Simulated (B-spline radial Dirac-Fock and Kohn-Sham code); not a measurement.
# At⁵⁺: non-radiative channels of the 4f7/2 vacancy

System: astatine as At⁵⁺, configuration [Xe] 4f14 5d10 6s2.

Input of the calculation (task.json; shells as n, l, electrons):

```json
{"items": [{
  "Z": 85,
  "q": 5,
  "cfg": [[1, 0, 2], [2, 0, 2], [2, 1, 6], [3, 0, 2], [3, 1, 6], [3, 2, 10], [4, 0, 2], [4, 1, 6], [4, 2, 10], [4, 3, 14], [5, 0, 2], [5, 1, 6], [5, 2, 10], [6, 0, 2]],
  "A": 210,
  "rrms": 5.5391,
  "do": ["binding", "quiet", "decay"],
  "holes": ["K", "L1", "L2", "L3", "M1", "M2", "M3", "M4", "M5", "N1", "N2", "N3", "N4", "N5", "N6", "N7"]
}]}
```

Run with: `python xray_run.py task.json out`

Model: independent-particle radiative and Coulomb Auger rates from relativistic LDA hole-state orbitals, with Dirac-Fock energies. Program: a radial B-spline solver. Kinetic energies are configuration averages from the vacuum level; the two-hole energies are estimated from single-hole states.

```
transition  kinetic energy (eV)  width (meV)  share (%)
   N7-O4O4                37.25         2.21        2.7
   N7-O4O5                41.15         33.7       41.7
   N7-O5O5                45.45         41.5       51.4
   N7-O4P1                74.16        0.485        0.6
   N7-O5P1                78.20         2.87        3.6
```

The listed channels hold 100 % of the non-radiative rate. Summed by principal shells, of 0.0807 eV in all: NOO 95.8 %, NOP 4.2 %.
